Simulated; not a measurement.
Reactions of CH3Cl3OSi, SMILES `CO[Si](Cl)(Cl)Cl`.

Program: an electronic-structure code. Geometries: PBE0-D4/def2-TZVP. ΔE: electronic, gas phase. CBS: MP2 limit from def2 TZ/QZ plus the TZ coupled-cluster correction, frozen cores. This one scheme is used for every species. Functionals use def2-TZVPP. Elements past krypton have def2 core potentials. For Br, Ge, Hf, Se, Te outer-core shells are correlated without core-valence functions, which leaves a few kJ/mol of doubt a bond. Scalar relativity is left out up to krypton. One conformer a species, not always the lowest.

```json
{"reaction": "`CO[Si](Cl)(Cl)Cl` + `S[SiH2][SeH]` → `CS[SiH2][SeH]` + `O[Si](Cl)(Cl)Cl`", "CCSD(T)/CBS(def2) (kcal/mol)": "-10.0"}
{"reaction": "`CO[Si](Cl)(Cl)Cl` + `C[N](C)[Hf]([NH2])([NH2])[F]` → `CO[Si](Cl)(Cl)N(C)C` + `[NH2][Hf]([NH2])([F])[Cl]`", "CCSD(T)/CBS(def2) (kcal/mol)": "?"}
{"reaction": "`CO[Si](Cl)(Cl)Cl` + `CC(C)Br` → `CCC(C)Br` + `O[Si](Cl)(Cl)Cl`", "CCSD(T)/CBS(def2) (kcal/mol)": "?"}
{"reaction": "`CO[Si](Cl)(Cl)Cl` + H₂Se → `Cl[Si](Cl)(Cl)[SeH]` + CH₃OH", "CCSD(T)/CBS(def2) (kcal/mol)": "12.9"}
{"reaction": "`CO[Si](Cl)(Cl)Cl` + `C[BH][GeH3]` → `Cl[Si](Cl)(Cl)[GeH3]` + `CBOC`", "CCSD(T)/CBS(def2) (kcal/mol)": "?"}
{"reaction": "`CO[Si](Cl)(Cl)Cl` + `[F][Ge]([F])([F])[SeH]` → `CO[Si](Cl)(Cl)[SeH]` + `[F][Ge]([F])([F])[Cl]`", "CCSD(T)/CBS(def2) (kcal/mol)": "8.1"}
{"reaction": "`CO[Si](Cl)(Cl)Cl` + H₂Te → `Cl[Si](Cl)(Cl)[TeH]` + CH₃OH", "CCSD(T)/CBS(def2) (kcal/mol)": "13.4"}
{"reaction": "`CO[Si](Cl)(Cl)Cl` + `[SH][GeH]` → `CO[SiH](Cl)Cl` + `[SH][Ge][Cl]`", "CCSD(T)/CBS(def2) (kcal/mol)": "-8.4"}
{"reaction": "`CO[Si](Cl)(Cl)Cl` + `CO[Si](F)(F)SC` → `CO[Si](F)(F)S[Si](Cl)(Cl)OC` + `CCl`", "CCSD(T)/CBS(def2) (kcal/mol)": "10.8"}
{"reaction": "`CO[Si](Cl)(Cl)Cl` + `C#CB(F)F` → `FB(F)[Si](Cl)(Cl)Cl` + `C#COC`", "CCSD(T)/CBS(def2) (kcal/mol)": "63.6"}
```

**Question.** Fill in the missing values. (Estimate.)

**Answer.** The program gave: `CO[Si](Cl)(Cl)Cl` + `C[N](C)[Hf]([NH2])([NH2])[F]` → `CO[Si](Cl)(Cl)N(C)C` + `[NH2][Hf]([NH2])([F])[Cl]`: -19.2 kcal/mol; `CO[Si](Cl)(Cl)Cl` + `CC(C)Br` → `CCC(C)Br` + `O[Si](Cl)(Cl)Cl`: -12.6 kcal/mol; `CO[Si](Cl)(Cl)Cl` + `C[BH][GeH3]` → `Cl[Si](Cl)(Cl)[GeH3]` + `CBOC`: -15.4 kcal/mol.

Largest T1 diagnostic: 0.015, for `[SH][GeH]`.

Wall-clock times of runs on species here (3 to 17 atoms): PBE0-D4/def2-TZVPP single point (29 runs), 0.25 to 14 s each on 2 to 4 threads, plus one NVIDIA H100 GPU for 6 of the runs; PBE0-D4/def2-TZVP relaxation (29 runs), 1.4 to 89 s each on 2 to 4 threads, plus one NVIDIA H100 GPU for 6 of the runs; CCSD(T)/def2-TZVPP single point (29 runs), 0.75 s to 8.3 min each on 2 to 4 threads, plus one NVIDIA H100 GPU for 6 of the runs; PBE0-D4/def2-TZVP vibrational analysis (22 runs), 1.5 s to 4.8 min each on 2 to 4 threads, plus one NVIDIA H100 GPU for one of the runs. They ran on various AMD EPYC, Arm Neoverse and Intel Xeon processors (where recorded). Some hosts and some GPUs were shared, and the program was a development build.
